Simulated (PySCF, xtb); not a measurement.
CF3O2S, SMILES O=[S](=O)C(F)(F)F (connectivity only; charge and spin as stated), charge -1, multiplicity 1.

GFN2-xTB (xtb) at its own geometry gives an orbital gap of 4.49 eV.

Geometry optimised at PBE0-D3(BJ)/def2-SVPD. The multiplicity is an assumed one; other spin states were not compared. The isomer is the one that the SMILES or the coordinates give; other isomers of the formula were not compared.

**Question.** What does B3LYP/def2-SVPD (PySCF) give? (The exact figures need the calculation; the answer reports its results.)

**Answer.** gap 5.63 eV (levels -1.47 and 4.16 eV).
